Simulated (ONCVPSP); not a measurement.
PBE ONCV dataset for lawrencium (Lr), scalar-relativistic all-electron reference.

ONCVPSP 4.0.1 input, shortened (lines: element, Z, core and valence counts, functional; n l f; lmax; l rc ep ncon nbas qcut; lloc lpopt rc5 dvloc0; l nproj debl; icmod fcfact rcfact), PBE, scalar-relativistic:

```
  Lr 103.00   13    5        4      upf
    1    0    2.00
    2    0    2.00
    2    1    6.00
    3    0    2.00
    3    1    6.00
    3    2   10.00
    4    0    2.00
    4    1    6.00
    4    2   10.00
    4    3   14.00
    5    0    2.00
    5    1    6.00
    5    2   10.00
    5    3   14.00
    6    0    2.00
    6    1    6.00
    7    0    1.00
    7    1    2.00
    3
    0    2.00    0.00    4    8    6.10
    1    2.90    0.00    3    7    5.70
    2    3.05    0.05    5    8    3.40
    3    1.30    0.00    4    9   12.80
    4    5    1.05    1.00
    0    2    2.60
    1    2    4.00
    2    1    3.70
    3    2    3.80
    0    0.00    0.00
```

In the d channel the program set the typed energies aside and used -0.156 Ha.

All-electron outer shells of the reference configuration (PBE, scalar-relativistic, ld1.x):

```
shell  level (eV)  outermost node (bohr)  outermost maximum (bohr)
   5d     -162.48                   0.36                      0.64
   6s      -75.59                   0.62                      1.07
   6p      -34.20                   0.72                      1.32
   5f      -16.20                   0.35                      0.76
   7s       -7.61                   1.39                      2.76
   7p       -2.57                   1.83                      4.12
```

Results:

```json
{"Cutoffs needed": "68 Ha and 75 Ha (the cutoffs (Ha) at which the residual kinetic energy of the hardest occupied pseudo-wave falls to 1 and 0.1 mHa per electron)", "Ghost test": "ghosts flagged at negative energy: s at -179.3 eV, p at -18.3 eV; GHOST(+) flagged for d at 31.3 eV; a true bound ghost makes a file unfit for plane-wave use", "Largest excitation error": "-8.9 meV (all-electron minus pseudo) for 5f14 6s2 6p6 7s1 7p0, out of 4 test configurations"}
```

Generation and tests took about 9 s on one core of a shared server CPU.
